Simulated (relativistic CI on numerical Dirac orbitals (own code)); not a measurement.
Computed by Dirac-Coulomb-Breit CI, separate exchange-only KLI orbitals for each configuration, QED by a radiative potential, unscaled Slater integrals (own radial code, finite nucleus).

Configuration list (outside the closed core 1s2): 2s2.2p6, 2s2.2p5.3s, 2s2.2p5.3p, 2s2.2p5.3d, 2s.2p6.3s, 2s.2p6.3p, 2s2.2p5.4s, 2s2.2p5.4p, 2s.2p6.3d, 2s2.2p5.4d, 2s2.2p5.4f, 2s2.2p4.3s2, 2s2.2p4.3s.3p, 2s2.2p5.5s, 2s2.2p4.3s.3d, 2s2.2p5.5p, 2s2.2p4.3p2, 2s2.2p5.5d, 2s2.2p5.5f, 2s2.2p5.5g, 2s2.2p4.3p.3d, 2s.2p5.3s2, 2s2.2p4.3d2, 2s.2p6.4s, 2s.2p6.4p, 2s.2p6.4d, 2s.2p5.3s.3p, 2s.2p6.4f, 2s.2p5.3s.3d, 2s.2p5.3p2, 2s.2p5.3p.3d, 2s.2p6.5s, 2s.2p6.5p, 2s.2p6.5d, 2s.2p6.5f, 2s.2p6.5g. Levels of other configurations are missing.

At this charge energies of transitions that change n are usually good to better than 1 %, and those within a shell (Δn = 0) to a few per cent.

Outline of the computed level scheme of Db XCVI. Lowest level of each configuration: 2s2.2p6 1S_0 at 0.0 eV; 2s2.2p5.3s 3P°_2 at 16387.0 eV; 2s2.2p5.3p 3D_2 at 16652.9 eV; 2s2.2p5.3d 3P°_0 at 19078.9 eV; 2s2.2p5.4s 3P°_2 at 24452.9 eV; 2s2.2p5.4p 3D_2 at 24559.7 eV; 2s.2p6.3s 3S_1 at 24950.6 eV; 2s.2p6.3p 3P°_1 at 25217.5 eV; 2s2.2p5.4d 3P°_0 at 25545.0 eV.

Some strong electric-dipole decays among the lowest 41 levels: 2s2.2p5.3d 1P°_1 → 2s2.2p6 1S_0 (1.2e+16 s⁻¹); 2s2.2p5.4d 1P°_1 → 2s2.2p6 1S_0 (4.0e+15 s⁻¹); 2s.2p6.3p 3P°_1 → 2s2.2p6 1S_0 (2.5e+15 s⁻¹); 2s2.2p5.3s 1P°_1 → 2s2.2p6 1S_0 (9.8e+14 s⁻¹); 2s.2p6.3p 3P°_0 → 2s2.2p5.3p 3P_1 (9.0e+14 s⁻¹); 2s2.2p5.3d 3P°_1 → 2s2.2p6 1S_0 (8.9e+14 s⁻¹); 2s.2p6.3s 1S_0 → 2s2.2p5.3s 1P°_1 (8.2e+14 s⁻¹); 2s.2p6.3p 3P°_1 → 2s2.2p5.3p 3D_2 (7.3e+14 s⁻¹).

LS names give the leading component of a level, which can be under half, so a name can repeat, a term be missing and a line seem to break the LS rules.

Run time: the run behind this took 2.4 s on one thread (processor not recorded).
